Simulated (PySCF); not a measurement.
## Electron correlation in O⁺ (oxygen, charge +1)

[He] 2s2 2p2 3s1, high-spin 4P determinant (an excited configuration). Computed with PySCF 2.14 in dyall-acv3z (15s9p4d2f, 76 functions), with scalar relativity by spin-free X2C-1e. Frozen: nothing; 7 electrons correlated; the 5 highest virtual orbitals of each spin left out.

| level | correlation energy (mhartree) |
| --- | --- |
| CCSD | -163.58 |
| (T) | -2.67 |
| CCSD(T) | -166.25 |

Diagnostics: T1 = 0.0075, D1 = 0.0245, largest double amplitude 0.114.

The outer electron is Rydberg-like, and this basis confines it to a smaller radius and binds it less than a complete one would.

Cost of the coupled-cluster step: roughly 25 core-seconds, for 7 correlated electrons.

Iterations:

```
CC2 = 0
CCSD nocc = (np.int64(5), np.int64(2)), nmo = (71, 71)
frozen orbitals [[71, 72, 73, 74, 75], [71, 72, 73, 74, 75]]
max_cycle = 100
direct = 0
conv_tol = 1e-08
conv_tol_normt = 1e-06
diis_space = 8
diis_start_cycle = 0
Init t2, MP2 energy = -0.140673455845477
Init E_corr(UCCSD) = -0.140673455845506
cycle = 1  E_corr(UCCSD) = -0.157327878582257  dE = -0.0166544227  norm(t1,t2) = 0.0465971
cycle = 2  E_corr(UCCSD) = -0.162203109311652  dE = -0.00487523073  norm(t1,t2) = 0.0363302
cycle = 3  E_corr(UCCSD) = -0.160490329697618  dE = 0.00171277961  norm(t1,t2) = 0.0422888
cycle = 4  E_corr(UCCSD) = -0.163586983809909  dE = -0.00309665411  norm(t1,t2) = 0.0342954
cycle = 5  E_corr(UCCSD) = -0.163441016850913  dE = 0.000145966959  norm(t1,t2) = 0.00451303
cycle = 6  E_corr(UCCSD) = -0.163605513384309  dE = -0.000164496533  norm(t1,t2) = 0.00160453
cycle = 7  E_corr(UCCSD) = -0.163579117083895  dE = 2.63963004e-05  norm(t1,t2) = 0.000604144
cycle = 8  E_corr(UCCSD) = -0.16358338700913  dE = -4.26992523e-06  norm(t1,t2) = 0.000197609
cycle = 9  E_corr(UCCSD) = -0.163583955465801  dE = -5.68456671e-07  norm(t1,t2) = 4.77375e-05
cycle = 10  E_corr(UCCSD) = -0.163583238550889  dE = 7.16914912e-07  norm(t1,t2) = 1.42523e-05
cycle = 11  E_corr(UCCSD) = -0.163583219294711  dE = 1.92561785e-08  norm(t1,t2) = 4.60393e-06
cycle = 12  E_corr(UCCSD) = -0.163583310138921  dE = -9.08442104e-08  norm(t1,t2) = 1.01887e-06
cycle = 13  E_corr(UCCSD) = -0.163583301986649  dE = 8.15227261e-09  norm(t1,t2) = 3.1951e-07
UCCSD converged
E(UCCSD) = -73.75769979792452  E_corr = -0.1635833019866487
UCCSD(T) correction = -0.00266509173829575
```
